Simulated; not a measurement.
Values are calculated unless marked as measured or tabulated.
Rn I, configuration [Rn] (the NIST ground configuration). Level of theory: scalar-relativistic Kohn-Sham, LB94 model potential, spin-unpolarised, spherical densities, finite nucleus; Fermi nuclear charge, rms radius 5.6915 fm (a radial shooting solver on a logarithmic mesh with Libxc functionals).

Unscreened Slater integrals over Kohn-Sham orbitals (eV). Empty in this configuration: 7s.

integral     value
F0(6p,6p)   10.081
F2(6p,6p)   5.3730
F0(6p,6s)   11.344
G1(6p,6s)   6.7463
F0(6p,5d)   12.587
F2(6p,5d)   3.8518
G1(6p,5d)   1.2561
G3(6p,5d)   1.1264
F0(6p,5p)   12.867
F2(6p,5p)   3.0985
G0(6p,5p)  0.51299
G2(6p,5p)  0.69703
F0(6p,7s)   5.7516
G1(6p,7s)  0.71153
F0(6s,6s)   13.414
F0(6s,5d)   15.919
G2(6s,5d)   3.0076
F0(6s,5p)   16.474
G1(6s,5p)   1.3582
F0(6s,7s)   5.9207
G0(6s,7s)  0.23380
F0(5d,5d)   22.918
F2(5d,5d)   12.110
F4(5d,5d)   8.1770
F0(5d,5p)   25.080
F2(5d,5p)   12.928
G1(5d,5p)   15.964
G3(5d,5p)   10.004
F0(5d,7s)   6.1252
G2(5d,7s)  0.20136
F0(5p,5p)   28.148
F2(5p,5p)   15.174
F0(5p,7s)   6.1758
G1(5p,7s)  0.11248
F0(7s,7s)   4.6933

Time and hardware: the run behind this took 9.4 s on one thread (processor not recorded).
